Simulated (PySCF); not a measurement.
Isomers of C6H11FSi.

All values: PBE0/pcSseg-1 (PySCF) at GFN2-xTB geometries, gas phase, one conformer each.

Question: Rank by the highest Hirshfeld charge on any atom, lowest value first.
A. `[CH2:1]=[CH:2][CH2:3][C@@:4]1([CH2:5][F:6])[CH2:7][SiH2:8]1` with C1–C2–C3–C4 119°, C2–C3–C4–C5 -64°, C3–C4–C5–F6 -71°
B. `[CH3:1][SiH2:2][C@:3]12[CH2:4][C@H:5]([CH2:6]1)[C@@H:7]2[F:8]` with C1–Si2–C3–C4 180°
C. `[CH2:1]=[CH:2][CH2:3][SiH2:4][CH2:5][C:6](=[CH2:7])[F:8]` with C1–C2–C3–Si4 -104°, C2–C3–Si4–C5 61°, C3–Si4–C5–C6 -176°, Si4–C5–C6–C7 110°

Answer: A (+0.301 e), B (+0.337 e), C (+0.349 e).

Question: Rank by LUMO energy, highest first.
A. `[CH2:1]=[C:2]([CH3:3])[C@@:4]1([CH2:5][F:6])[CH2:7][SiH2:8]1` with C1–C2–C4–C5 -4°, C2–C4–C5–F6 -172°
B. `[CH3:1][SiH2:2][C@:3]12[CH2:4][C@H:5]([CH2:6]1)[C@@H:7]2[F:8]` with C1–Si2–C3–C4 180°
C. `[CH2:1]=[CH:2][CH2:3][SiH2:4][CH2:5][C:6](=[CH2:7])[F:8]` with C1–C2–C3–Si4 -104°, C2–C3–Si4–C5 61°, C3–Si4–C5–C6 -176°, Si4–C5–C6–C7 110°
D. `[CH2:1]=[CH:2][CH2:3][C@@:4]1([CH2:5][F:6])[CH2:7][SiH2:8]1` with C1–C2–C3–C4 119°, C2–C3–C4–C5 -64°, C3–C4–C5–F6 -71°

Answer: B (1.05 eV), C (0.12 eV), D (-0.02 eV), A (-0.15 eV).

Question: Rank by HOMO–LUMO gap, lowest first.
A. `[CH2:1]=[CH:2][CH2:3][C@@:4]1([CH2:5][F:6])[CH2:7][SiH2:8]1` with C1–C2–C3–C4 119°, C2–C3–C4–C5 -64°, C3–C4–C5–F6 -71°
B. `[CH2:1]=[CH:2][CH2:3][SiH2:4][CH2:5][C:6](=[CH2:7])[F:8]` with C1–C2–C3–Si4 -104°, C2–C3–Si4–C5 61°, C3–Si4–C5–C6 -176°, Si4–C5–C6–C7 110°
C. `[CH3:1][CH2:2][C:3]1=[CH:4][CH2:5][SiH2:6][C@@H:7]1[F:8]` with C1–C2–C3–C4 -105°
D. `[CH2:1]=[C:2]([CH3:3])[C@@:4]1([CH2:5][F:6])[CH2:7][SiH2:8]1` with C1–C2–C4–C5 -4°, C2–C4–C5–F6 -172°
E. `[CH3:1][SiH2:2][C@:3]12[CH2:4][C@H:5]([CH2:6]1)[C@@H:7]2[F:8]` with C1–Si2–C3–C4 180°

Answer: D (6.42 eV), A (6.84 eV), B (7.15 eV), C (7.38 eV), E (8.83 eV).

All values together:

```
                         SMILES  μ (D)  HOMO (eV)  LUMO (eV)  lowest IAO charge (e)  highest IAO charge (e)  lowest Hirshfeld charge (e)  highest Hirshfeld charge (e)
         C=CC[C@@]1(CF)C[SiH2]1   1.74      -6.86      -0.02             -0.524 (C)             +0.616 (Si)                   -0.168 (C)                   +0.301 (Si)
          CCC1=CC[SiH2][C@@H]1F   1.95      -7.20       0.18             -0.549 (C)             +0.745 (Si)                   -0.163 (C)                   +0.347 (Si)
       C=C(C)[C@@]1(CF)C[SiH2]1   1.28      -6.58      -0.15             -0.523 (C)             +0.623 (Si)                   -0.170 (C)                   +0.298 (Si)
C[SiH2][C@]12C[C@H](C1)[C@@H]2F   1.18      -7.78       1.05             -0.716 (C)             +0.747 (Si)                   -0.211 (C)                   +0.337 (Si)
               C=CC[Si]1(CF)CC1   1.37      -6.78       0.11             -0.537 (C)             +0.930 (Si)                   -0.177 (C)                   +0.358 (Si)
              C=CC[SiH2]CC(=C)F   1.72      -7.03       0.12             -0.559 (C)             +0.776 (Si)                   -0.164 (C)                   +0.349 (Si)
```

Conformers: `[CH2:1]=[CH:2][CH2:3][C@@:4]1([CH2:5][F:6])[CH2:7][SiH2:8]1` with C1–C2–C3–C4 119°, C2–C3–C4–C5 -64°, C3–C4–C5–F6 -71°; `[CH3:1][CH2:2][C:3]1=[CH:4][CH2:5][SiH2:6][C@@H:7]1[F:8]` with C1–C2–C3–C4 -105°; `[CH2:1]=[C:2]([CH3:3])[C@@:4]1([CH2:5][F:6])[CH2:7][SiH2:8]1` with C1–C2–C4–C5 -4°, C2–C4–C5–F6 -172°; `[CH3:1][SiH2:2][C@:3]12[CH2:4][C@H:5]([CH2:6]1)[C@@H:7]2[F:8]` with C1–Si2–C3–C4 180°; `[CH2:1]=[CH:2][CH2:3][Si:4]1([CH2:5][F:6])[CH2:7][CH2:8]1` with C1–C2–C3–Si4 104°, C2–C3–Si4–C5 175°, C3–Si4–C5–F6 45°; `[CH2:1]=[CH:2][CH2:3][SiH2:4][CH2:5][C:6](=[CH2:7])[F:8]` with C1–C2–C3–Si4 -104°, C2–C3–Si4–C5 61°, C3–Si4–C5–C6 -176°, Si4–C5–C6–C7 110°.

Run times: 6 timed runs behind this (PBE0/pcSseg-1 NMR shielding; inputs of 19 atoms) needed 39 to 70 s of wall time each (median 58 s), on one thread of various Arm Neoverse and Intel Xeon processors. The hosts were shared with other jobs, which can slow a run.
